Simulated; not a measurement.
Eu V, 59 electrons, occupied as [Xe] 4f4 6s1 (not the ground configuration). All-electron calculation, scalar-relativistic Kohn-Sham, PBEsol, spin-polarised, spherical densities, point nucleus; open shells are filled with parallel spins first (spin-orbit coupling, left out, can overturn this in heavy ions). Program: a radial shooting solver on a logarithmic mesh with Libxc functionals.

Unscreened Slater integrals over Kohn-Sham orbitals (hartree). They are taken over the spin-up orbitals.

\begin{tabular}{lr}
integral & value \\ \hline
F0(6s,6s) & 0.32310 \\
F0(6s,4f) & 0.41892 \\
G3(6s,4f) & 0.019376 \\
F0(6s,5p) & 0.38928 \\
G1(6s,5p) & 0.036756 \\
F0(6s,5s) & 0.39647 \\
G0(6s,5s) & 0.022471 \\
F0(4f,4f) & 1.1783 \\
F2(4f,4f) & 0.57244 \\
F4(4f,4f) & 0.36169 \\
F6(4f,4f) & 0.26094 \\
F0(4f,5p) & 0.74639 \\
F2(4f,5p) & 0.25964 \\
G2(4f,5p) & 0.12103 \\
G4(4f,5p) & 0.097636 \\
F0(4f,5s) & 0.81983 \\
G3(4f,5s) & 0.14270 \\
F0(5p,5p) & 0.62087 \\
F2(5p,5p) & 0.33684 \\
F0(5p,5s) & 0.65569 \\
G1(5p,5s) & 0.44334 \\
F0(5s,5s) & 0.69931 \\
\end{tabular}

Derived for the open shells (J is the average intra-shell exchange parameter used in DFT+U). 4f: F4/F2 = 0.632, F6/F2 = 0.456, J = (286 F2 + 195 F4 + 250 F6)/6435 = 0.04654 hartree.

Time and hardware: the run behind this needed 0.29 s on one thread (processor not recorded).
